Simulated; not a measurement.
Problem. Lr67+, 36 electrons, occupied as [Kr]. Calculated with a radial shooting solver on a logarithmic mesh with Libxc functionals: Dirac Kohn-Sham, relativistic LDA (MacDonald-Vosko exchange, VWN5 correlation), spin-unpolarised, spherical densities, finite nucleus; Fermi nuclear charge, rms radius 5.95 fm (estimated from 0.836 A^(1/3) + 0.57 fm).

Spin-orbit splittings of the eigenvalues, e(l+1/2) - e(l-1/2), with zeta = 2 splitting/(2l+1) and mean radii in bohr:

| shell | occ. | splitting (eV) | zeta (eV) | <r> j=l-1/2 | <r> j=l+1/2 |
|---|---|---|---|---|---|
| 2p | 6 | 6720 | 4480 | 0.03753 | 0.04926 |
| 3p | 6 | 1652 | 1102 | 0.1138 | 0.1335 |
| 3d | 10 | ? | ? | 0.1140 | 0.1196 |
| 4p | 6 | 572.4 | 381.6 | 0.2387 | 0.2671 |
| 4d | 0 | 112.0 | 44.80 | 0.2530 | 0.2603 |

Estimate the 3d splitting.

Solution. 317.0 eV (zeta = 126.8 eV).

The calculation behind this needed 0.09 s of wall time on one thread (processor not recorded).
